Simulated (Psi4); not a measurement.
C5H15N2Si, charge -1, singlet, geometry from GFN2-xTB (a state made from the parent by changing its charge) (a gas-phase anion, which may not be bound at this level), with bond 19-7 at 1.3 times its length; HF/STO-3G (Psi4).

Here is a job for Psi4.
```
memory 2 GB

molecule mol {
-1 1
  C     2.296184   -1.766060   -0.477634
  N     0.919147   -1.411609   -0.348589
  Si    0.367123    0.107680   -0.007128
  C     0.963232    1.600382   -1.088890
  C     0.643553    0.836469    1.787345
  N    -1.380046    0.070996   -0.267206
  C    -2.138662    1.233041    0.054757
  C    -2.048117   -1.128763    0.119652
  H     2.366824   -2.788635   -0.879331
  H     2.873108   -1.112344   -1.158917
  H     2.845069   -1.762582    0.483834
  H     2.028396    1.476363   -1.274342
  H     0.831702    2.581448   -0.635371
  H     0.468779    1.608951   -2.056793
  H     1.704254    0.948939    2.007784
  H     0.234211    0.153893    2.531060
  H     0.174544    1.807507    1.945270
  H    -2.348183    1.330691    1.139596
  H    -1.442508    2.388722   -0.366237
  H    -3.115376    1.210851   -0.457062
  H    -2.293170   -1.149886    1.199289
  H    -2.993946   -1.245386   -0.433038
  H    -1.383623   -1.955479   -0.103926
}

set basis sto-3g
set reference rhf
set damping_percentage 50

energy('scf')
print_variables()
```

Output, abridged:

```
   => Loading Basis Set <=

    Name: STO-3G
    Role: ORBITAL
    Keyword: BASIS

         ---------------------------------------------------------
                                   SCF
               by Justin Turney, Rob Parrish, Andy Simmonett
                          and Daniel G. A. Smith
                              RHF Reference
         ---------------------------------------------------------

  ==> Geometry <==

    Molecular point group: c1
    Full point group: C1

    Geometry (in Angstrom), charge = -1, multiplicity = 1:

       Center              X                  Y                   Z               Mass
    ------------   -----------------  -----------------  -----------------  -----------------
         C            2.293430838003    -1.743642583827    -0.461442814419    12.000000000000
         N            0.916393838003    -1.389191583827    -0.332397814419    14.003074004430
         SI           0.364369838003     0.130097416173     0.009063185581    27.976926534650
         C            0.960478838003     1.622799416173    -1.072698814419    12.000000000000
         C            0.640799838003     0.858886416173     1.803536185581    12.000000000000
         N           -1.382799161997     0.093413416173    -0.251014814419    14.003074004430
         C           -2.141415161997     1.255458416173     0.070948185581    12.000000000000
         C           -2.050870161997    -1.106345583827     0.135843185581    12.000000000000
         H            2.364070838003    -2.766217583827    -0.863139814419     1.007825032230
         H            2.870354838003    -1.089926583827    -1.142725814419     1.007825032230
         H            2.842315838003    -1.740164583827     0.500025185581     1.007825032230
         H            2.025642838003     1.498780416173    -1.258150814419     1.007825032230
         H            0.828948838003     2.603865416173    -0.619179814419     1.007825032230
         H            0.466025838003     1.631368416173    -2.040601814419     1.007825032230
         H            1.701500838003     0.971356416173     2.023975185581     1.007825032230
         H            0.231457838003     0.176310416173     2.547251185581     1.007825032230
         H            0.171790838003     1.829924416173     1.961461185581     1.007825032230
         H           -2.350936161997     1.353108416173     1.155787185581     1.007825032230
         H           -1.445261161997     2.411139416173    -0.350045814419     1.007825032230
         H           -3.118129161997     1.233268416173    -0.440870814419     1.007825032230
         H           -2.295923161997    -1.127468583827     1.215480185581     1.007825032230
         H           -2.996699161997    -1.222968583827    -0.416846814419     1.007825032230
         H           -1.386376161997    -1.933061583827    -0.087734814419     1.007825032230

  Running in c1 symmetry.

  Rotational constants: A =      0.06987  B =      0.04242  C =      0.03542 [cm^-1]
  Rotational constants: A =   2094.56464  B =   1271.59267  C =   1061.96742 [MHz]
  Nuclear repulsion =  494.484327555943139

  Charge       = -1
  Multiplicity = 1
  Electrons    = 74
  Nalpha       = 37
  Nbeta        = 37

  ==> Algorithm <==

  SCF Algorithm Type is DF.
  DIIS enabled.
  MOM disabled.
  Fractional occupation disabled.
  Guess Type is SAD.
  Energy threshold   = 1.00e-06
  Density threshold  = 1.00e-06
  Integral threshold = 1.00e-12

  ==> Primary Basis <==

  Basis Set: STO-3G
    Blend: STO-3G
    Number of shells: 41
    Number of basis functions: 59
    Number of Cartesian functions: 59
    Spherical Harmonics?: true
    Max angular momentum: 1

   => Loading Basis Set <=

    Name: (STO-3G AUX)
    Role: JKFIT
    Keyword: DF_BASIS_SCF

  ==> Integral Setup <==

  SCF_SUBTYPE=INCORE selected. In-core MEM_DF algorithm will be used.
  Using in-core AOs.

  ==> MemDFJK: Density-Fitted J/K Matrices <==

    J tasked:                   Yes
[...]
   @DF-RHF iter  72:  -588.64644402708825   -1.12729e-03   8.03283e-05 DIIS/DAMP=50%
   @DF-RHF iter  73:  -588.64629630511945    1.47722e-04   4.72076e-05 DIIS/DAMP=50%
   @DF-RHF iter  74:  -588.64607961312834    2.16692e-04   1.88060e-05 DIIS/DAMP=50%
   @DF-RHF iter  75:  -588.64592817420896    1.51439e-04   1.72169e-06 DIIS/DAMP=50%
   @DF-RHF iter  76:  -588.64578034916394    1.47825e-04   1.34996e-05 DIIS/DAMP=50%
   @DF-RHF iter  77:  -588.64574588031383    3.44689e-05   1.74216e-05 DIIS/DAMP=50%
   @DF-RHF iter  78:  -588.64568687812675    5.90022e-05   1.97987e-05 DIIS/DAMP=50%
   @DF-RHF iter  79:  -588.64570923274925   -2.23546e-05   1.90706e-05 DIIS/DAMP=50%
   @DF-RHF iter  80:  -588.64574432957647   -3.50968e-05   1.90599e-05 DIIS/DAMP=50%
   @DF-RHF iter  81:  -588.64573131045131    1.30191e-05   2.17008e-05 DIIS/DAMP=50%
   @DF-RHF iter  82:  -588.64554923946775    1.82071e-04   2.44267e-05 DIIS/DAMP=50%
   @DF-RHF iter  83:  -588.64554935085437   -1.11387e-07   1.72461e-05 DIIS/DAMP=50%
   @DF-RHF iter  84:  -588.64580707217112   -2.57721e-04   1.02003e-05 DIIS/DAMP=50%
   @DF-RHF iter  85:  -588.64564514134668    1.61931e-04   1.90059e-05 DIIS/DAMP=50%
   @DF-RHF iter  86:  -588.64579312308297   -1.47982e-04   1.66006e-05 DIIS/DAMP=50%
   @DF-RHF iter  87:  -588.64565272956463    1.40394e-04   2.41949e-05 DIIS/DAMP=50%
   @DF-RHF iter  88:  -588.64574007547799   -8.73459e-05   2.14639e-05 DIIS/DAMP=50%
   @DF-RHF iter  89:  -588.64581921615331   -7.91407e-05   2.28942e-05 DIIS/DAMP=50%
   @DF-RHF iter  90:  -588.64575828564023    6.09305e-05   2.94254e-05 DIIS/DAMP=50%
   @DF-RHF iter  91:  -588.64560815173650    1.50134e-04   3.38165e-05 DIIS/DAMP=50%
   @DF-RHF iter  92:  -588.64566695866085   -5.88069e-05   3.02241e-05 DIIS/DAMP=50%
   @DF-RHF iter  93:  -588.64569011920014   -2.31605e-05   2.94384e-05 DIIS/DAMP=50%
   @DF-RHF iter  94:  -588.64563034565754    5.97735e-05   3.09762e-05 DIIS/DAMP=50%
   @DF-RHF iter  95:  -588.64549692309799    1.33423e-04   2.11139e-05 DIIS/DAMP=50%
   @DF-RHF iter  96:  -588.64554016405941   -4.32410e-05   6.97163e-06 DIIS/DAMP=50%
   @DF-RHF iter  97:  -588.64560059661085   -6.04326e-05   5.37719e-06 DIIS/DAMP=50%
   @DF-RHF iter  98:  -588.64570179348675   -1.01197e-04   1.07466e-05 DIIS/DAMP=50%
   @DF-RHF iter  99:  -588.64581736818786   -1.15575e-04   1.04591e-05 DIIS/DAMP=50%
   @DF-RHF iter 100:  -588.64603879178048   -2.21424e-04   4.81327e-06 DIIS/DAMP=50%

PsiException: Could not converge SCF iterations in 100 iterations.

  Failed to converge.

Traceback (most recent call last):
  File "psi4", line 375, in <module>
  File "<string>", line 45, in <module>
  File "site-packages/psi4/driver/driver.py", line 533, in energy
  File "site-packages/psi4/driver/procrouting/proc.py", line 2760, in run_scf
  File "site-packages/psi4/driver/procrouting/proc.py", line 2047, in scf_helper
  File "site-packages/psi4/driver/procrouting/scf_proc/scf_iterator.py", line 93, in scf_compute_energy
  File "site-packages/psi4/driver/procrouting/scf_proc/scf_iterator.py", line 86, in scf_compute_energy
  File "site-packages/psi4/driver/procrouting/scf_proc/scf_iterator.py", line 609, in scf_iterate

psi4.driver.p4util.exceptions.SCFConvergenceError: Could not converge SCF iterations in 100 iterations.

Printing out the relevant lines from the Psithon --> Python processed input file:
    ""","mol")
    core.IO.set_default_namespace("mol")
    core.set_global_option("BASIS", "sto-3g")
    core.set_global_option("REFERENCE", "rhf")
    core.set_global_option("DAMPING_PERCENTAGE", 50)
--> energy('scf')
    print_variables()

!-------------------------------------------------------!
!                                                       !
!  Could not converge SCF iterations in 100 iterations. !
!                                                       !
!-------------------------------------------------------!
```

Convergence was not reached.
